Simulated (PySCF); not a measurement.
A geometry optimisation on Ru(CNMe)2(CO)3 (`C[N+]#[C-]->[Ru](<-[C-]#[O+])(<-[C-]#[O+])(<-[C-]#[O+])<-[C-]#[N+]C`).

Computed with PBE0-D3(BJ)/def2-SVP geometry optimisation, gas phase, def2 core potentials past Kr (PySCF 2.14.0). Start geometry: GFN2-xTB. A driver script takes a list of jobs; this job's settings line and coordinates (Å) are shown.

Input:
```
{"job": {"xc": "PBE0", "basis": "def2-SVP", "d3": "d3bj", "grid": 1, "maxiter": 30, "shake": 0.03, "kind": "geom"}, "charge": 0, "multiplicity": 1}
Ru     0.061560    -0.085800     0.012910
C     -0.023690    -0.027590     1.922330
N     -0.068140    -0.020630     3.072440
C      0.088890     0.005760     4.481220
H     -1.049030    -0.014990     4.823410
H      0.493660     0.906560     4.842990
H      0.529300    -0.896070     4.867330
C      0.056100     0.014510    -1.943450
N      0.008310     0.018010    -3.039990
C      0.004680     0.004830    -4.461420
H     -1.038560     0.103220    -4.828730
H      0.458050    -0.918090    -4.844090
H      0.524030     0.884090    -4.879750
C      1.860700     0.011970     0.034580
O      3.050190    -0.016030     0.025990
C     -0.962770     1.683540     0.024350
O     -1.534560     2.671490    -0.003070
C     -0.982040    -1.646700     0.002130
O     -1.539460    -2.684630    -0.024580
```

Output:
```
step   0  E = -699.31350597  max force = 0.222810
step   1  E = -699.35316894  max force = 0.034860
step   2  E = -699.35661794  max force = 0.005281
step   3  E = -699.35714200  max force = 0.005249
step   4  E = -699.35727210  max force = 0.002164
step   5  E = -699.35731201  max force = 0.001036
step   6  E = -699.35733427  max force = 0.001245
step   7  E = -699.35734942  max force = 0.001087
step   8  E = -699.35735867  max force = 0.000315
optimisation converged
```

Energies in Eh; «max force» is the largest Cartesian gradient component in Eh/bohr.

Give the first gradient maximum in eV/Å.

With 1 Eh/bohr = 51.422 eV/Å, 11.457 eV/Å.

How much energy does the optimisation release, in eV?

E(step 0) − E(last step) = 0.043853 Eh, which is 1.193 eV.

In short: final energy -699.35736 Eh after 8 steps; dipole 0.09 D.

Give the final coordinates.

0.079 Å rms from the input after alignment:
```
atom  x, y, z in Å
Ru1   -0.0245    0.0002    0.0048
C2    -0.0317    0.0006    1.9785
N3    -0.0266    0.0007    3.1483
C4    -0.0122   -0.0001    4.5508
H5    -1.0401   -0.0194    4.9432
H6     0.4911    0.9032    4.9274
H7     0.5226   -0.8859    4.9256
C8    -0.0085   -0.0006   -1.9696
N9     0.0093   -0.0039   -3.1391
C10    0.0335   -0.0060   -4.5415
H11   -0.9901    0.0532   -4.9411
H12    0.5047   -0.9284   -4.9130
H13    0.6070    0.8563   -4.9139
C14    1.8978    0.0025    0.0154
O15    3.0477    0.0062    0.0220
C16   -0.9738    1.6733   -0.0010
O17   -1.5343    2.6774   -0.0028
C18   -0.9828   -1.6684   -0.0017
O19   -1.5519   -2.6677   -0.0078
```

How long does this job take on one thread, Arm Neoverse V1 (aarch64) (shared host)? And the peak memory of the process?

About 6.6 min, with 1.5 GiB resident at the peak, the Python interpreter and its libraries included.
Labels such as C1 count atoms from 1, the log's own numbers from 0.
